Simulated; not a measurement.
All-electron atom: Sg3+ in [Rn] 5f14 6d3 (the NIST ground configuration). Calculated with a radial shooting solver on a logarithmic mesh with Libxc functionals: non-relativistic Kohn-Sham, LDA (Slater exchange, Perdew-Wang correlation), spin-polarised, spherical densities, point nucleus; open shells are filled with parallel spins first (spin-orbit coupling, left out, can overturn this in heavy ions); relativity is left out, which matters for an element this heavy.

Normalised radial functions P(r) = r R(r), r in bohr:

r           6s up    6p up  6p down
0.001361   0.0523   0.0022   0.0022
0.001845   0.0672   0.0040   0.0040
0.00248    0.0840   0.0069   0.0070
0.003361   0.1026   0.0121   0.0123
0.004555   0.1202   0.0209   0.0211
0.006124   0.1316   0.0347   0.0350
0.0083     0.1302   0.0565   0.0570
0.01125    0.1052   0.0878   0.0887
0.01512    0.0492   0.1268   0.1281
0.0205    -0.0422   0.1681   0.1698
0.02778   -0.1474   0.1911   0.1931
0.03735   -0.2116   0.1646   0.1662
0.05062   -0.1643   0.0564   0.0570
0.0686     0.0289  -0.1202  -0.1215
0.09223    0.2498  -0.2552  -0.2578
0.125      0.2581  -0.1881  -0.1900
0.1694    -0.0777   0.1205   0.1217
0.2278    -0.3977   0.3609   0.3646
0.3087    -0.1793   0.1515   0.1528
0.4183     0.4264  -0.3705  -0.3745
0.5669     0.4984  -0.4779  -0.4820
0.7622    -0.2213   0.0984   0.1016
1.033     -0.9494   0.7980   0.8063
1.4       -0.9880   0.9782   0.9798
1.882     -0.5690   0.6761   0.6697
2.551     -0.1853   0.2816   0.2768
3.457     -0.0313   0.0661   0.0655
4.648     -0.0025   0.0080   0.0082
6.3       -0.0001   0.0004   0.0004

6s up: eigenvalue -83.187 eV, 5 radial nodes at r = 0.0180, 0.0661, 0.160, 0.338, 0.707 bohr, <r> = 1.33 bohr, 90 % of the charge inside 1.88 bohr. 6p up: eigenvalue -62.464 eV, 4 radial nodes at r = 0.0562, 0.153, 0.338, 0.733 bohr, <r> = 1.46 bohr, 90 % of the charge inside 2.09 bohr. 6p down: eigenvalue -60.947 eV, 4 radial nodes at r = 0.0562, 0.153, 0.338, 0.733 bohr, <r> = 1.45 bohr, 90 % of the charge inside 2.08 bohr.

Time and hardware: the calculation behind this needed 0.3 s of wall time on one thread (processor not recorded).
